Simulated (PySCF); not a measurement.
diarsenic (As₂), singlet, at a GFN2-xTB geometry.

The PySCF input:
```python
from pyscf import gto, scf, dft

mol = gto.M(
    atom='''
As   -0.00000000   -0.00000000   -1.04699221
As    0.00000000    0.00000000    1.04699221
''',
    basis='cc-pvtz',
    verbose=4,
)

mf = dft.RKS(mol)
mf.xc = 'b3lyp5'
mf.grids.atom_grid = (99, 590)
mf.grids.prune = None
mf.kernel()
```

Task: Estimate the HOMO energy that PySCF with B3LYP5/cc-pVTZ returns for this input.

Result: -7.17 eV

Task: Predict the HOMO-LUMO gap from B3LYP5/cc-pVTZ.

Result: 4.40 eV
